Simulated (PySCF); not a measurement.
## Predicted spectroscopic data

PySCF 2.14 calculation with J couplings at B3LYP/pcJ-1 (spin–dipole term left out of most H,H and C,H couplings), geometry from GFN2-xTB and shielding tensors at PBE0/pcSseg-1 (GIAO); single conformer, gas phase, averaged over atoms made equivalent by symmetry, fast rotation or ring inversion, non-relativistic Hamiltonian.

Chemical shifts δ = σref − σ; 1H and 13C against TMS, all at this level. Multiplet labels drop J under 1 Hz and among equivalent protons, and merge close values. Unscaled 3J(H,H) run several per cent high. Splittings of carbon signals by F and P are missing where no couplings were computed. Where no couplings were computed, multiplicities follow the n + 1 count of equivalent neighbours, and m marks all less simple cases (inequivalent or close neighbours, rings, F or P nearby). Shifts are as computed. Against solution values, carbons near 30 ppm lie about +3 ppm off and those near 130 ppm about +5 ppm. Of 1211 compounds with measured shifts, 218 miss one by over three times the rms of a fit or turn the order of signals round; such compounds aren't used in these exercises.

**1.** `C=CC/C=N/C=C`, C6H9N. 1H NMR (400 MHz, computed): δ 7.50 (t, J = 6.2 Hz, 1H), 6.96 (dd, J = 15.1, 8.0 Hz, 1H), 5.98 (d, J = 15.1 Hz, 1H), 5.97 (ddt, J = 17.6, 11.2, 8.2 Hz, 1H), 5.55 (dt, J = 17.6, 1.5 Hz, 1H), 5.45 (dt, J = 11.2, 1.1 Hz, 1H), 5.40 (d, J = 8.0 Hz, 1H), 3.18 (ddt, J = 8.2, 6.2, 1.3 Hz, 2H). 13C{1H} NMR (computed): δ 167.1 (CH), 153.6 (CH), 142.7 (CH), 125.7 (CH2), 125.2 (CH2), 49.3 (CH2).

**2.** `FC(F)(F)c1cpccn1`, C5H3F3NP. 1H NMR (400 MHz, computed): δ 9.55 (m, 1H), 9.47 (m, 1H), 9.14 (m, 1H). 13C{1H} NMR (computed): δ 159.7, 157.2, 156.3, 156.2, 131.8.

**3.** `COc1ccp(C)c1`, C6H9OP. 1H NMR (400 MHz, computed): δ 7.10 (m, 1H), 6.89 (m, 1H), 5.10 (m, 1H), 3.87 (s, 3H), 1.32 (m, 3H). 13C{1H} NMR (computed): δ 172.5 (C), 151.0 (CH), 141.7 (CH), 104.4 (CH), 57.4 (CH3), 14.9 (CH3).

**4.** SMILES C=Cc1ccc2cccn2c1, C10H9N. 1H NMR (400 MHz, computed): δ 7.84 (s, 1H), 7.66 (d, 1H), 7.31 (d, 1H), 7.30 (m, 1H), 7.08 (m, 1H), 6.75 (m, 1H), 6.67 (m, 1H), 6.08 (m, 1H), 5.56 (m, 1H). 13C{1H} NMR (computed): δ 141.3 (CH), 137.0 (C), 129.7 (CH), 127.5 (C), 125.4 (CH), 121.8 (CH), 117.0 (CH), 116.8 (CH2), 114.6 (CH), 106.2 (CH).

**5.** `[SiH2]1[Si@H](C=C)[SiH2][Si@@H]1C=O`, C3H10OSi4. 1H NMR (400 MHz, computed): δ 13.17 (d, 1H), 7.45 (m, 1H), 6.47 (m, 1H), 6.27 (m, 1H), 5.13 (m, 1H), 4.92 (m, 1H), 4.24 (m, 2H), 4.10 (m, 2H). 13C{1H} NMR (computed): δ 261.0, 141.7, 139.5.

Wall-clock times: PBE0/pcSseg-1 NMR shielding (5 runs, 13 to 20 atoms), 18 to 68 s each; B3LYP/pcJ-1 indirect spin-spin coupling (16 atoms), 76 s. They ran on one thread of Arm Neoverse N1 or Intel Xeon Platinum 8488C (where recorded). Each time covers all that its run computed. Some hosts were shared with other jobs, which can slow a run.
